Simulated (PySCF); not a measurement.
## Bonding in `CC(C)[O][GeH2][C](=O)O`

Compound: C4H10GeO3.
Numbering: `[CH3:1][CH:2]([CH3:3])[O:4][GeH2:5][C:6](=[O:7])[OH:8]` (hydrogens: H9, H10, H11 on C1; H12 on C2; H13, H14, H15 on C3; H16, H17 on Ge5; H18 on O8)

Geometry (PBE0-D3(BJ)/def2-SVP, Å), atoms numbered from 1 in this order:
```xyz
18
C4H10GeO3 angstrom
C     -1.3814   -1.3733   -0.1831
C     -0.9057   -0.0469    0.3772
C     -2.0316    0.7954    0.9497
O     -0.2734    0.6747   -0.6713
Ge     1.3571    1.3335   -0.4564
C      2.7068   -0.1224   -0.2585
O      3.8812    0.1057   -0.1468
O      2.1977   -1.3602   -0.2556
H     -0.5243   -1.9491   -0.5593
H     -2.0769   -1.1981   -1.0184
H     -1.8980   -1.9678    0.5859
H     -0.1788   -0.2604    1.1886
H     -1.6444    1.7449    1.3494
H     -2.5525    0.2661    1.7622
H     -2.7617    1.0305    0.1599
H      1.4397    2.1864    0.8239
H      1.6703    2.1234   -1.7285
H      2.9462   -1.9751   -0.1519
```

Bond orders from the PBE0/pcSseg-1 density (PySCF). Isolated species at its PBE0-D3(BJ)/def2-SVP geometry (one conformer only). The calculation is non-relativistic, for germanium too.

Where do the orders between heavy atoms depart from those drawn in the SMILES?

The largest departure is 0.279, at Ge5–C6 (drawn single, 0.721). Drawn single, order below 0.88: C2–O4 (0.851), O4–Ge5 (0.856) and Ge5–C6 (0.721).

Set the Mayer orders of the bonds between heavy atoms beside their lengths.

| bond | drawn as | length (Å) | Mayer order |
| --- | --- | --- | --- |
| C1–C2 | single | 1.516 | 1.040 |
| C2–C3 | single | 1.518 | 1.038 |
| C2–O4 | single | 1.421 | 0.851 |
| O4–Ge5 | single | 1.772 | 0.856 |
| Ge5–C6 | single | 1.995 | 0.721 |
| C6–O7 | double | 1.202 | 1.895 |
| C6–O8 | single | 1.338 | 1.113 |

By pair of heavy elements: C–C: all 2 within 0.02 of one another (1.038 to 1.040). C–O: lowest C2–O4 (0.851, 1.421 Å), highest C6–O7 (1.895, 1.202 Å).

And the bonds to hydrogen?

C–H: 0.93 to 0.96 (7 bonds); Ge–H: 0.94 to 0.96 (2 bonds); H–O: 0.92 (1 bond).

Sum the orders of all bonds at each heavy atom with more than one neighbour and set the sums beside the valence in the SMILES.

C1 3.917 (drawn 4), C2 3.861 (drawn 4), C3 3.919 (drawn 4), O4 1.707 (drawn 2), Ge5 3.473 (drawn 4), C6 3.729 (drawn 4), O8 2.033 (drawn 2). Orders between atoms that aren't bonded are not in these sums.

Mayer orders depend on the basis set.

Run time: the PBE0/pcSseg-1 NMR shielding run behind this (18 atoms in its input) took 44 s (wall time) on one thread of Arm Neoverse V2, with a peak memory of 1.1 GiB. The host was shared with other jobs, which can slow a run.
